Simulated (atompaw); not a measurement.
# Pseudopotential generation for H: PAW (atompaw), LDA (PW92), scalar-relativistic.

atompaw 4.2.0.5 input, output lines left out:

```
H 1
LDA-PW scalarrelativistic loggrid 1500 logderivrange -2 5 176
1 0 0 0 0 0
1 0 1
0 0 0
v
1
1.15 1.00 0.90 0.60
y
0.05
n
y
-0.05
n
custom rrkj gramschmidtortho besselshape
bessel
1.15
1.15
1.15
```

Results:

| Item | Value |
| --- | --- |
| Cutoffs needed | 15 Ry and 30 Ry (the cutoffs (Ry, on a coarse ladder) from which the occupation-weighted sum of valence levels, in a spherical-Bessel basis at the reference potential, stays within 10 and 1 mRy of its value at 400 Ry) |
| Ghost test | no extra level below or beside the all-electron valence levels (s, p, d, f tested) (spherical-Bessel basis up to 400 Ry, 20 bohr box) |
| Lowest eigenvalue of the overlap operator | 0.93 (p channel) |
| Overlap eigenvalues printed by atompaw (projector basis) | 0.313, 8.29, 50 |
| Share of each valence orbital outside the PAW sphere | 1s 65 % |

Generation and tests took about 0.21 s on one core of a shared server CPU.
